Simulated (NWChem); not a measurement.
# GaNH₅F; SMILES of its parts N.[F][GaH2]

```xyz
8

Ga    -0.4353     0.2812    -0.0011
H     -0.8574     0.5414     1.5000
H     -1.3891     0.2924    -1.2618
F      1.2454     0.8096    -0.3722
N      0.3073    -1.7486     0.0390
H      1.2881    -1.5520    -0.1678
H     -0.0647    -2.3643    -0.6819
H      0.2481    -2.2178     0.9411
```
Atoms are numbered in this order, from 1.

Results from NWChem. Pople sets run with spherical d functions. STO-3G and 3-21G are far too small for this property and stand as cheap habits. The geometry was optimised at B3LYP/6-31G* (spherical d). GIAO values for the isolated, static molecule; σ is the absolute isotropic shielding, δ = σ(reference) − σ with the isolated reference molecule computed at the same levels (19F: trichlorofluoromethane, 1H: tetramethylsilane, 15N: ammonia).

```
level                σ Ga1 (ppm)  δ H2 (ppm)  δ F4 (ppm)  δ N5 (ppm)  δ H6 (rotor mean) (ppm)
-------------------  -----------  ----------  ----------  ----------  -----------------------
Hartree-Fock/STO-3G       1561.6        2.04      -235.9        -5.9                     3.34
PBE/pcSseg-1                 ___         ___         ___         ___                      ___
B3LYP/6-311G**            1498.4        5.25      -209.7        39.6                     1.88
```

Q: Complete the blanks.

A: 
- PBE/pcSseg-1, σ Ga1 (ppm): 1437.9
- PBE/pcSseg-1, δ H2 (ppm): 5.13
- PBE/pcSseg-1, δ F4 (ppm): -212.9
- PBE/pcSseg-1, δ N5 (ppm): 40.1
- PBE/pcSseg-1, δ H6 (rotor mean) (ppm): 1.98
